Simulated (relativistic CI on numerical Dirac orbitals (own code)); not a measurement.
**Inner-shell lines of W⁵⁹⁺**

Computed by Dirac-Coulomb-Breit CI, orbitals from a KLI potential per configuration, QED by a radiative potential, valence Slater integrals scaled by 0.9 (own radial code, finite nucleus).

CI space (outside the closed core 1s2 2p6): 2s²3s²3p³, 2s3s²3p⁴, 2s3s²3p³4p, 2s3s3p⁴4p, 2s²3s3p⁴, 2s3s3p⁵. Levels of other configurations are missing.

The table holds the strongest lines. The upper levels have an inner-shell vacancy. Auger decay, open to those above the ionisation limit, is not computed, and radiative decays to configurations outside the model are missing too. Absolute energies can be off by a few tenths of a per cent, and at this charge the scaling can make term splittings too narrow, so close lines can change order. LS names give the leading component, which can be well under half, for lower levels too. Brackets number the levels in order of energy.

```csv
E (eV),Upper,Lower,A (s⁻¹),gA (s⁻¹)
10122.3,2s3s²3p⁴ ⁴P5/2 [14],2s²3s²3p³ ²D°5/2 [3],2.48e+14,1.49e+15
10129.1,2s3s²3p⁴ ²D5/2 [19],2s²3s²3p³ ²P°3/2 [8],3.67e+14,2.20e+15
10129.3,2s3s²3p⁴ ²P3/2 [15],2s²3s²3p³ ²D°5/2 [3],4.62e+14,1.85e+15
10129.4,2s3s²3p⁴ ²S1/2 [16],2s²3s²3p³ ²P°1/2 [4],5.57e+14,1.11e+15
10133.4,2s3s²3p⁴ ⁴P5/2 [14],2s²3s²3p³ ⁴S°3/2 [2],2.93e+14,1.76e+15
10483.8,2s3s²3p⁴ ²P3/2 [15],2s²3s²3p³ ²P°3/2 [1],7.47e+14,2.99e+15
10484.5,2s3s3p⁵ ⁴P°5/2 [21],2s²3s3p⁴ ⁴P5/2 [5],3.83e+14,2.30e+15
10490.3,2s3s²3p⁴ ²D5/2 [19],2s²3s²3p³ ²D°5/2 [3],3.70e+14,2.22e+15
10492.0,2s3s²3p⁴ ⁴P3/2 [17],2s²3s²3p³ ⁴S°3/2 [2],3.15e+14,1.26e+15
10494.9,2s3s²3p⁴ ²D3/2 [20],2s²3s²3p³ ²D°5/2 [3],5.21e+14,2.08e+15
10496.0,2s3s3p⁵ ²P°3/2 [27],2s²3s3p⁴ ²D5/2 [10],5.74e+14,2.29e+15
10497.8,2s3s²3p⁴ ²P1/2 [18],2s²3s²3p³ ⁴S°3/2 [2],6.18e+14,1.24e+15
10501.7,2s3s3p⁵ ²P°3/2 [22],2s²3s3p⁴ ⁴P5/2 [5],5.47e+14,2.19e+15
13128.1,2s3s3p⁴4p ⁴D°7/2 [62],2s²3s3p⁴ ⁴P5/2 [5],1.29e+14,1.03e+15
13148.6,2s3s²3p³4p ²F7/2 [44],2s²3s²3p³ ²D°5/2 [3],1.37e+14,1.10e+15
13280.8,2s3s3p⁴4p ⁴P°5/2 [84],2s²3s3p⁴ ⁴P5/2 [5],2.00e+14,1.20e+15
13287.6,2s3s3p⁴4p ⁴D°7/2 [85],2s²3s3p⁴ ⁴P5/2 [5],1.27e+14,1.02e+15
13289.3,2s3s²3p³4p ²D5/2 [36],2s²3s²3p³ ²P°3/2 [1],2.17e+14,1.30e+15
13296.2,2s3s²3p³4p ²D5/2 [61],2s²3s²3p³ ²D°5/2 [3],1.70e+14,1.02e+15
13297.6,2s3s²3p³4p ²F7/2 [63],2s²3s²3p³ ²D°5/2 [3],1.58e+14,1.27e+15
```

The run behind this took 0.34 s of wall time on one thread (processor not recorded).
